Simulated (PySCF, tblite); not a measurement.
`C=Cc1oc(N(C)C)cp1`. Computed geometry: GFN2-xTB, gas phase.

```
atom  x, y, z in Å
C1     3.5236   -0.4596    0.5774
C2     3.0947    0.5281   -0.2099
C3     1.7217    0.8381   -0.4739
O4     0.7513    0.0667    0.0930
C5    -0.4741    0.4855   -0.2460
N6    -1.5288   -0.1705    0.3319
C7    -1.3068   -1.4954    0.8657
C8    -2.8525    0.0900   -0.1808
C9    -0.5034    1.5705   -1.0840
P10    1.1223    2.1179   -1.4613
H11    4.5721   -0.6391    0.7349
H12    2.8341   -1.1124    1.0847
H13    3.7960    1.1795   -0.7139
H14   -0.3343   -1.5286    1.3505
H15   -2.0774   -1.7090    1.6062
H16   -1.3416   -2.2656    0.0853
H17   -2.9954   -0.3067   -1.1935
H18   -3.0348    1.1632   -0.1942
H19   -3.5779   -0.3755    0.4843
H20   -1.3941    2.0338   -1.4596
```

(1) Which two atoms are farthest apart?

(2) How far are the heavy atoms from their best plane (unweighted least squares)?

(3) How far apart are these pairs, which share no bond: C2···H17, C3···H12, C3···H20, C5···C8, N6···P10, C7···P10, C7···H20?

(4) Where is the centre of mass (commonest isotopes), and what is the radius of gyration?

(5) What is the repulsion energy of the bare nuclei, Σ ZA·ZB/RAB?

Answers

(1) H11···H19, 8.16 Å; the next longest distance is 7.87 Å.

(2) 0.082 Å rms; C1 0.03, C2 0.03, C3 0.01, O4 0.04, C5 0.05, N6 0.18, C7 0.15, C8 0.04, C9 0.01, P10 0.06 Å (magnitudes).

(3) C2···H17 6.225 Å (6 bonds apart); C3···H12 2.733 Å (3 bonds apart); C3···H20 3.480 Å (3 bonds apart); C5···C8 2.412 Å (2 bonds apart); N6···P10 3.935 Å (3 bonds apart); C7···P10 4.937 Å (4 bonds apart); C7···H20 4.227 Å (4 bonds apart).

(4) Mass 155.050 u; centre at (0.388, 0.512, -0.299) Å; Rg = √(Σ m r²/M) = 2.344 Å. As Ia + Ib + Ic = 2 Σ m r², the three principal moments sum to 1703.2 u·Å².

(5) 602.75 Eh over 190 pairs, with full nuclear charges and distances in bohr; the largest single term is 27.63 Eh (C3 with P10).

Its GFN2-xTB frequencies are all real (lowest 48 cm⁻¹). The numbers are those of one conformer. 3 starts were optimised and ended at 0.00, 0.01 and 0.02 kcal/mol (GFN2-xTB); the lowest of these is shown.

Time and hardware: one of the runs behind this, the PBE0/pcSseg-1 NMR shielding run (20 atoms in its input), took 58 s on one thread (processor not recorded).
